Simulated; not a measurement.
Reactions of CH9HfNO3Si (`C[O][Hf]([NH2])([OH])[O][SiH3]`).

Calculated with an electronic-structure code (gas phase, PBE0-D4/def2-TZVP geometries, no zero-point term in ΔE). CCSD(T)/CBS adds triple-zeta CCSD(T) − MP2 to the extrapolated MP2 energy (def2 sets, frozen cores). Elements past krypton have def2 core potentials. For Hf, Se outer-core shells are correlated without core-valence functions, which leaves a few kJ/mol of doubt a bond. Scalar relativity is left out up to krypton. One conformer a species, not always the lowest.

Problem. Order these by ΔE at CCSD(T)/CBS, lowest first. (An estimate is asked.)
A. `C[O][Hf]([NH2])([OH])[O][SiH3]` + `NB[SeH]` → `NB[Se][SiH3]` + `C[O][Hf]([NH2])([OH])[OH]`
B. `C[O][Hf]([NH2])([OH])[O][SiH3]` + `OBOCF` → `FCOBO[SiH3]` + `C[O][Hf]([NH2])([OH])[OH]`
C. `C[O][Hf]([NH2])([OH])[O][SiH3]` + `O[Si]1(O)CO1` → `O[Si]1(O[SiH3])CO1` + `C[O][Hf]([NH2])([OH])[OH]`
D. `C[O][Hf]([NH2])([OH])[O][SiH3]` + `CCN` → `CCN[SiH3]` + `C[O][Hf]([NH2])([OH])[OH]`

Solution. C (+15.8 kJ/mol), B (+32.3 kJ/mol), A (+58.5 kJ/mol), D (+73.4 kJ/mol).

Largest T1 diagnostic: 0.015, for `C[O][Hf]([NH2])([OH])[OH]`.

Wall times of runs on species here: PBE0-D4/def2-TZVP vibrational analysis (8 runs), 47 s to 5 min each. They ran on 2 to 4 threads of various AMD EPYC and Arm Neoverse processors (where recorded), plus one NVIDIA H100 GPU for 2 of the runs. Some shared hosts and GPUs; development build.
